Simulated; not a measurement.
The numbers below are computed, except where a source is named.
Pa3+, 88 electrons, occupied as [Xe] 4f14 5d10 5f3 6s1 6p6 (not the ground configuration).

Level of theory: Dirac Kohn-Sham, PBE, spin-unpolarised, spherical densities, point nucleus; open shells fill j = l - 1/2 first (a radial shooting solver on a logarithmic mesh with Libxc functionals).

Energy parts (eV):
total: -742846.90
kinetic: 906285.14
electron-nucleus: -1912130.54
Hartree: 275749.07
exchange-correlation: -12750.57

Orbitals (lengths in bohr, moments of r in powers of bohr; <r^-3> diverges for s and p1/2; r(90%) holds 90 % of the orbital's charge):
| orbital | occ. | eigenvalue (eV) | r(90%) | <r^-3> | <r^2> |
|---|---|---|---|---|---|
| 1s1/2 | 2 | -112816.4 | 0.0256 | - | 0.0002695 |
| 2s1/2 | 2 | -20998.38 | 0.0908 | - | 0.003980 |
| 2p1/2 | 2 | -20236.25 | 0.0788 | - | 0.002751 |
| 2p3/2 | 4 | -16608.54 | 0.0922 | 33950 | 0.003918 |
| 3s1/2 | 2 | -5295.468 | 0.221 | - | 0.02575 |
| 3p1/2 | 2 | -4950.385 | 0.213 | - | 0.02317 |
| 3p3/2 | 4 | -4116.929 | 0.238 | 8381 | 0.02932 |
| 3d3/2 | 4 | -3570.574 | 0.213 | 1490 | 0.02203 |
| 3d5/2 | 6 | -3400.598 | 0.220 | 1154 | 0.02367 |
| 4s1/2 | 2 | -1354.902 | 0.466 | - | 0.1198 |
| 4p1/2 | 2 | -1200.173 | 0.470 | - | 0.1198 |
| 4p3/2 | 4 | -984.1491 | 0.521 | 2195 | 0.1476 |
| 4d3/2 | 4 | -737.7260 | 0.531 | 364.8 | 0.1476 |
| 4d5/2 | 6 | -697.9011 | 0.546 | 275.1 | 0.1566 |
| 4f5/2 | 6 | -374.3602 | 0.559 | 67.23 | 0.1518 |
| 4f7/2 | 8 | -364.0963 | 0.567 | 63.01 | 0.1563 |
| 5s1/2 | 2 | -314.6616 | 0.965 | - | 0.5214 |
| 5p1/2 | 2 | -255.3192 | 1.01 | - | 0.5695 |
| 5p3/2 | 4 | -205.1558 | 1.13 | 507.5 | 0.7033 |
| 5d3/2 | 4 | -118.6574 | 1.30 | 68.77 | 0.9060 |
| 5d5/2 | 6 | -111.2846 | 1.34 | 51.12 | 0.9651 |
| 6s1/2 | 1 | -67.5027 | 2.14 | - | 2.538 |
| 6p1/2 | 2 | -50.4802 | 2.40 | - | 3.158 |
| 6p3/2 | 4 | -42.0966 | 2.70 | 82.77 | 3.995 |
| 5f5/2 | 3 | -24.3325 | 2.39 | 5.117 | 2.692 |
| 5f7/2 | 0 | -23.5974 | 2.46 | 4.674 | 2.825 |
| 6d3/2 | 0 | -22.4316 | 3.75 | 7.258 | 7.400 |
| 6d5/2 | 0 | -21.6587 | 3.86 | 5.386 | 7.872 |
| 7s1/2 | 0 | -21.4538 | 4.69 | - | 12.39 |
| 7p1/2 | 0 | -17.0309 | 5.36 | - | 16.17 |
| 7p3/2 | 0 | -15.3350 | 5.85 | 17.63 | 19.29 |

The highest occupied level is 5f5/2 at -24.332 eV. The density falls to 0.001 e/bohr^3 at r = 3.69 bohr. Summed over all electrons, <r^2> = 52.56 bohr^2, which gives a Langevin (diamagnetic) susceptibility term of -41.6 x 10^-6 cm^3/mol.

The run behind this needed 0.32 s (wall time) on one thread (processor not recorded).
